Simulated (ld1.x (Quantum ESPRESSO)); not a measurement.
# Pseudopotential generation for Pt (Z = 78): TM, PBE, scalar-relativistic.

ld1.x (Quantum ESPRESSO) 7.5 was run on this input:

```
&input
   title='Pt', zed=78., rel=1, dft='PBE', iswitch=3,
   config='[Xe] 4f14 5d9 5f-2 6s1 6p0',
   nld=4, rlderiv=4.40, eminld=-2.0, emaxld=5.0, deld=0.02
 /
 &inputp
   pseudotype=2, tm=.true., lloc=3,
   nlcc=.true., new_core_ps=.true., rcore=0.80,
   file_pseudopw='Pt.UPF', file_wfcaegen='ae.wfc', file_wfcncgen='nc.wfc', file_beta='beta', file_chi='chi'
 /
4
6S  1  0   1.00   0.00  2.55  2.55  0.0
6P  2  1   0.00   0.00  3.95  3.95  0.0
5D  3  2   9.00   0.00  1.30  1.30  0.0
5F  4  3  -2.00   0.05  4.05  4.05  0.0
 &test
   configts(1)='5d9 6s1 6p0'
 /
```

Command:

```bash
ld1.x < Pt.in > Pt.out
```

The program printed (shortened: banner, matrices, multipoles, cross overlaps and the repeated all-electron block are left out):

```
Program LD1 v.7.5
     --------------------------- All-electron run ----------------------------

     Pt
     scalar relativistic calculation

     atomic number is 78.00
     dft =PBE   lsd =0 sic =0 latt =0  beta=0.20 tr2=1.0E-14
     Exchange-correlation= PBE
                           (   1   4   3   4   0   0   0)
     mesh =1277 r(mesh) =  98.81913 a.u. xmin = -7.00 dx = 0.01250
     1 Ry =  13.60569312 eV, c = 137.03599908

     n l     nl                  e(Ry)          e(Ha)          e(eV)
     1 0     1S 1( 2.00)     -5765.1789     -2882.5894    -78439.2542
     2 0     2S 1( 2.00)     -1012.7710      -506.3855    -13779.4512
     2 1     2P 1( 6.00)      -877.5779      -438.7889    -11940.0552
     3 0     3S 1( 2.00)      -237.8928      -118.9464     -3236.6959
     3 1     3P 1( 6.00)      -198.5305       -99.2653     -2701.1453
     4 0     4S 1( 2.00)       -51.1201       -25.5601      -695.5248
     4 1     4P 1( 6.00)       -38.2145       -19.1072      -519.9347
     3 2     3D 1(10.00)      -155.8883       -77.9441     -2120.9682
     5 0     5S 1( 2.00)        -7.4835        -3.7418      -101.8186
     5 1     5P 1( 6.00)        -4.1173        -2.0586       -56.0182
     4 2     4D 1(10.00)       -22.5518       -11.2759      -306.8335
     4 3     4F 1(14.00)        -5.1506        -2.5753       -70.0775
     5 2     5D 1( 9.00)        -0.4514        -0.2257        -6.1410
     6 0     6S 1( 1.00)        -0.4159        -0.2080        -5.6590
     6 1     6P 1( 0.00)        -0.0618        -0.0309        -0.8404

     final scf error:  8.4E-15 reached in  33 iterations

     Etot =  -36827.040744 Ry,  -18413.520372 Ha, -501057.414987 eV

     Ekin =   41083.472486 Ry,   20541.736243 Ha,  558969.119073 eV
     Encl =  -91527.342179 Ry,  -45763.671089 Ha,-1245292.930048 eV
     Eh   =   14325.193858 Ry,    7162.596929 Ha,  194904.191556 eV
     Exc  =    -708.364909 Ry,    -354.182454 Ha,   -9637.795568 eV

     normalization and overlap integrals

     s(1S/1S) =  1.000000  <r> =   0.0171  <r2> =    0.0004  r(max) =   0.0106
     s(2S/2S) =  1.000000  <r> =   0.0723  <r2> =    0.0062  r(max) =   0.0612
     s(2P/2P) =  1.000000  <r> =   0.0652  <r2> =    0.0052  r(max) =   0.0507
     s(3S/3S) =  1.000000  <r> =   0.1871  <r2> =    0.0400  r(max) =   0.1726
     s(3P/3P) =  1.000000  <r> =   0.1882  <r2> =    0.0411  r(max) =   0.1726
     s(4S/4S) =  1.000000  <r> =   0.4150  <r2> =    0.1944  r(max) =   0.3890
     s(4P/4P) =  1.000000  <r> =   0.4419  <r2> =    0.2219  r(max) =   0.4089
     s(3D/3D) =  1.000000  <r> =   0.1704  <r2> =    0.0340  r(max) =   0.1396
     s(5S/5S) =  1.000000  <r> =   0.9525  <r2> =    1.0184  r(max) =   0.8657
     s(5P/5P) =  1.000000  <r> =   1.1047  <r2> =    1.3824  r(max) =   0.9810
     s(4D/4D) =  1.000000  <r> =   0.4682  <r2> =    0.2534  r(max) =   0.4193
     s(4F/4F) =  1.000000  <r> =   0.5162  <r2> =    0.3247  r(max) =   0.3842
     s(5D/5D) =  1.000000  <r> =   1.6991  <r2> =    3.5189  r(max) =   1.2596
     s(6S/6S) =  1.000000  <r> =   2.9330  <r2> =    9.9362  r(max) =   2.3828
     s(6P/6P) =  1.000000  <r> =   5.0579  <r2> =   31.0052  r(max) =   3.6906

     ------------------------ End of All-electron run ------------------------

     --------------------- Generating NC pseudopotential ---------------------

      Generating local pot.: lloc=3, matching radius rcloc =   4.0500

      Computing core charge for nlcc:

       r > 0.80 : true rho core
      Core charge pseudized with two Bessel functions
      Integrated core pseudo-charge :  29.96

      Wfc   6S  rcut= 2.568  Using Troullier-Martins method

      Wfc   6P  rcut= 3.929  Using Troullier-Martins method

      Wfc   5D  rcut= 1.308  Using Troullier-Martins method

     ------------------- End of pseudopotential generation -------------------

     Computing logarithmic derivative in   4.42407
     Computing logarithmic derivative in   4.42407
     Computing the partial wave expansion
     R is outside the sphere for l=    0 j= 0.00
     R is outside the sphere for l=    1 j= 0.00
     R is outside the sphere for l=    2 j= 0.00
       no projector for channel:   3

     ---------------------- Testing the pseudopotential ----------------------

     Pt
     scalar relativistic calculation

     atomic number is 78.00   valence charge is 10.00
     dft =PBE   lsd =0 sic =0 latt =0  beta=0.20 tr2=1.0E-14
     mesh =1277 r(mesh) =  98.81913 xmin = -7.00 dx = 0.01250

     n l     nl             e AE (Ry)        e PS (Ry)    De AE-PS (Ry)
     3 2     5D   1( 9.00)       -0.45135       -0.45133       -0.00002
     1 0     6S   1( 1.00)       -0.41593       -0.41593        0.00000
     2 1     6P   1( 0.00)       -0.06177       -0.06177        0.00000

     eps = 9.5E-15  iter =  4

     Etot =  -36827.040744 Ry,  -18413.520372 Ha, -501057.414987 eV
     Etotps =  -148.361969 Ry,     -74.180985 Ha,   -2018.567423 eV

     Ekin =      40.693634 Ry,      20.346817 Ha,     553.665094 eV
     Encl =    -105.904238 Ry,     -52.952119 Ha,   -1440.900564 eV
     Ehrt =      50.387881 Ry,      25.193940 Ha,     685.562045 eV
     Ecxc =    -108.172953 Ry,     -54.086477 Ha,   -1471.768008 eV
     (Ecc =     -94.972373 Ry,     -47.486186 Ha,   -1292.164961 eV)
     Epseu=     -25.366292 Ry,     -12.683146 Ha,    -345.125990 eV

     ---------------------- End of pseudopotential test ----------------------
```

Generation and configuration tests took about 3.3 s on one core of a shared server CPU.

Transferability test of the new file with ld1.x, input:

```
&input
   title='Pt', zed=78., rel=1, dft='PBE', iswitch=2,
   config='[Xe] 4f14 5d9 5f-2 6s1 6p0'
 /
 &test
   file_pseudo='Pt.UPF', nconf=8,
   configts(1)='5d9 6s1 6p0',
   configts(2)='5d9 6s0 6p0',
   configts(3)='5d8 6s0 6p0',
   configts(4)='5d7 6s0 6p0',
   configts(5)='5d9.5 6s0.5 6p0',
   configts(6)='5d8 6s1 6p1',
   configts(7)='5d9 6s0.5 6p0',
   configts(8)='5d9 6s0 6p1'
 /
```

```bash
ld1.x < Pt.test.in > Pt.test.out
```

Pseudopotential blocks of its output, shortened (energy terms left out; the distinct warnings before each block abridged to one line each):

```
     ---------------------- Testing the pseudopotential ----------------------

     n l     nl             e AE (Ry)        e PS (Ry)    De AE-PS (Ry)
     3 2     5D   1( 9.00)       -0.45135       -0.45133       -0.00002
     1 0     6S   1( 1.00)       -0.41593       -0.41593        0.00000
     2 1     6P   1( 0.00)       -0.06177       -0.06177        0.00000

     eps = 4.3E-15  iter =  4

     Etot =  -36827.040744 Ry,  -18413.520372 Ha, -501057.414987 eV
     Etotps =  -148.361968 Ry,     -74.180984 Ha,   -2018.567411 eV

     ---------------------- End of pseudopotential test ----------------------

          ---------------------- Testing the pseudopotential ----------------------

     n l     nl             e AE (Ry)        e PS (Ry)    De AE-PS (Ry)
     3 2     5D   1( 9.00)       -1.05131       -1.04912       -0.00219
     1 0     6S   1( 0.00)       -0.94666       -0.94856        0.00190
     2 1     6P   1( 0.00)       -0.48931       -0.49189        0.00259

     eps = 3.0E-15  iter =  7

     Etot =  -36826.365005 Ry,  -18413.182502 Ha, -501048.221088 eV
     Etotps =  -147.685153 Ry,     -73.842577 Ha,   -2009.358876 eV
     dEtot_ae =       0.675739 Ry
     dEtot_ps =       0.676815 Ry,   Delta E=      -0.001076 Ry

     ---------------------- End of pseudopotential test ----------------------

          Warning: n=3, l=2 expected 0 nodes, found 1
     ---------------------- Testing the pseudopotential ----------------------

     n l     nl             e AE (Ry)        e PS (Ry)    De AE-PS (Ry)
     3 2     5D   1( 8.00)       -1.90197       -1.90430        0.00233
     1 0     6S   1( 0.00)       -1.62679       -1.63054        0.00375
     2 1     6P   1( 0.00)       -1.05468       -1.06501        0.01033  !

     eps = 2.4E-16  iter = 10

     Etot =  -36824.897554 Ry,  -18412.448777 Ha, -501028.255408 eV
     Etotps =  -146.218230 Ry,     -73.109115 Ha,   -1989.400364 eV
     dEtot_ae =       2.143190 Ry
     dEtot_ps =       2.143738 Ry,   Delta E=      -0.000549 Ry

     ---------------------- End of pseudopotential test ----------------------

          ---------------------- Testing the pseudopotential ----------------------

     n l     nl             e AE (Ry)        e PS (Ry)    De AE-PS (Ry)
     3 2     5D   1( 7.00)       -2.84915       -2.86675        0.01760  !
     1 0     6S   1( 0.00)       -2.37844       -2.39649        0.01806  !
     2 1     6P   1( 0.00)       -1.70109       -1.74060        0.03951  !

     eps = 6.0E-15  iter =  7

     Etot =  -36822.529665 Ry,  -18411.264833 Ha, -500996.038641 eV
     Etotps =  -143.840866 Ry,     -71.920433 Ha,   -1957.054680 eV
     dEtot_ae =       4.511078 Ry
     dEtot_ps =       4.521102 Ry,   Delta E=      -0.010024 Ry

     ---------------------- End of pseudopotential test ----------------------

          ---------------------- Testing the pseudopotential ----------------------

     n l     nl             e AE (Ry)        e PS (Ry)    De AE-PS (Ry)
     3 2     5D   1( 9.50)       -0.38728       -0.38684       -0.00044
     1 0     6S   1( 0.50)       -0.38679       -0.38868        0.00189
     2 1     6P   1( 0.00)       -0.05090       -0.05165        0.00075

     eps = 1.7E-16  iter =  9

     Etot =  -36827.049767 Ry,  -18413.524884 Ha, -501057.537761 eV
     Etotps =  -148.370219 Ry,     -74.185110 Ha,   -2018.679673 eV
     dEtot_ae =      -0.009024 Ry
     dEtot_ps =      -0.008251 Ry,   Delta E=      -0.000773 Ry

     ---------------------- End of pseudopotential test ----------------------

          ---------------------- Testing the pseudopotential ----------------------

     n l     nl             e AE (Ry)        e PS (Ry)    De AE-PS (Ry)
     3 2     5D   1( 8.00)       -0.73195       -0.73245        0.00049
     1 0     6S   1( 1.00)       -0.58012       -0.57656       -0.00355
     2 1     6P   1( 1.00)       -0.15448       -0.15320       -0.00127

     eps = 8.6E-15  iter = 12

     Etot =  -36826.558010 Ry,  -18413.279005 Ha, -501050.847065 eV
     Etotps =  -147.878604 Ry,     -73.939302 Ha,   -2011.990903 eV
     dEtot_ae =       0.482733 Ry
     dEtot_ps =       0.483364 Ry,   Delta E=      -0.000631 Ry

     ---------------------- End of pseudopotential test ----------------------

          ---------------------- Testing the pseudopotential ----------------------

     n l     nl             e AE (Ry)        e PS (Ry)    De AE-PS (Ry)
     3 2     5D   1( 9.00)       -0.74113       -0.73990       -0.00123
     1 0     6S   1( 0.50)       -0.67339       -0.67412        0.00073
     2 1     6P   1( 0.00)       -0.26378       -0.26457        0.00079

     eps = 5.6E-15  iter =  7

     Etot =  -36826.769265 Ry,  -18413.384633 Ha, -501053.721335 eV
     Etotps =  -148.090196 Ry,     -74.045098 Ha,   -2014.869765 eV
     dEtot_ae =       0.271478 Ry
     dEtot_ps =       0.271772 Ry,   Delta E=      -0.000294 Ry

     ---------------------- End of pseudopotential test ----------------------

          ---------------------- Testing the pseudopotential ----------------------

     n l     nl             e AE (Ry)        e PS (Ry)    De AE-PS (Ry)
     3 2     5D   1( 9.00)       -0.59640       -0.59401       -0.00239
     1 0     6S   1( 0.00)       -0.52392       -0.52367       -0.00025
     2 1     6P   1( 1.00)       -0.13489       -0.13501        0.00012

     eps = 7.9E-15  iter = 10

     Etot =  -36826.669673 Ry,  -18413.334837 Ha, -501052.366316 eV
     Etotps =  -147.990885 Ry,     -73.995443 Ha,   -2013.518571 eV
     dEtot_ae =       0.371070 Ry
     dEtot_ps =       0.371083 Ry,   Delta E=      -0.000013 Ry

     ---------------------- End of pseudopotential test ----------------------
```
